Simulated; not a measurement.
Question: Species: Pu XXXIV. Configuration: [Kr] 4d10 4f14 5s1. Calculated with a radial shooting solver on a logarithmic mesh with Libxc functionals: Dirac Kohn-Sham, PBE, spin-unpolarised, spherical densities, point nucleus. Some entries of the table are withheld. Estimate them.

orbital,occ.,eigenvalue (eV),<r> (bohr)
1s1/2,2,-123140.5,0.01320
2s1/2,2,-24006.45,0.05460
2p1/2,2,(1),(2)
2p3/2,4,(3),(4)
3s1/2,2,-6830.552,0.1421
3p1/2,2,-6464.474,0.1334
3p3/2,4,-5471.253,0.1521
3d3/2,4,(5),0.1309
3d5/2,6,(6),0.1364
4s1/2,2,(7),0.3059
4p1/2,2,-2293.307,0.3035
4p3/2,4,-2024.949,0.3385
4d3/2,4,-1762.590,0.3323
4d5/2,6,-1712.606,0.3422
4f5/2,6,-1368.512,0.3237
4f7/2,8,-1354.737,0.3283
5s1/2,1,-1197.890,(8)

Answer: 
(1) 2p1/2 eigenvalue (eV): -23196.76
(2) 2p1/2 <r> (bohr): 0.04410
(3) 2p3/2 eigenvalue (eV): -18927.11
(4) 2p3/2 <r> (bohr): 0.05460
(5) 3d3/2 eigenvalue (eV): -4901.074
(6) 3d5/2 eigenvalue (eV): -4701.581
(7) 4s1/2 eigenvalue (eV): -2459.648
(8) 5s1/2 <r> (bohr): 0.5836

The calculation behind this took 0.17 s on one thread (processor not recorded).
